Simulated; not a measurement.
Correlation energies from several functionals, in hartree. Species: He [He]; Tc2+ [Kr] 4d5; Ba2+ [Xe]; Be+ [He] 2s1; La3+ [Xe]. Method: non-relativistic Kohn-Sham, exchange-only PBE, spin-polarised, spherical densities, point nucleus; computed with a radial shooting solver on a logarithmic mesh with Libxc functionals. Every spin shell is full or empty, so the densities are truly spherical. Functionals are evaluated on that one density, not self-consistently.

| functional | He | Tc2+ | Ba2+ | Be+ | La3+ |
|---|---|---|---|---|---|
| PW92 | -0.11146 | -3.8575 | -5.2960 | -0.17263 | -5.3500 |
| VWN5 | -0.11184 | -3.8754 | -5.3186 | -0.17346 | -5.3728 |
| Wigner | -0.095423 | -2.0895 | -2.9006 | -0.10851 | -2.9080 |
| Chachiyo | -0.10843 | -3.8007 | -5.2291 | -0.16922 | -5.2834 |
| PBE | -0.040731 | -2.1047 | -2.9746 | -0.053621 | -2.9998 |
| PBEsol | -0.051265 | -2.3919 | -3.3603 | -0.068464 | -3.3886 |
| PW91 | -0.044630 | -2.2817 | -3.2135 | -0.061709 | -3.2428 |
| AM05 | -0.096902 | -3.5847 | -4.9427 | -0.15089 | -4.9949 |
| SCAN | -0.037627 | -2.0973 | -2.9641 | -0.050302 | -2.9902 |
| r2SCAN | -0.037627 | -2.1123 | -2.9835 | -0.050369 | -3.0098 |
| B95 | -0.041450 | -2.5480 | -3.6554 | -0.061969 | -3.7019 |
| Tao-Mo | -0.028394 | -2.0236 | -2.8777 | -0.036916 | -2.9037 |

Time and hardware: 5 timed runs behind this needed 0.12 to 0.32 s of wall time each (median 0.28 s), on one thread (processor not recorded).
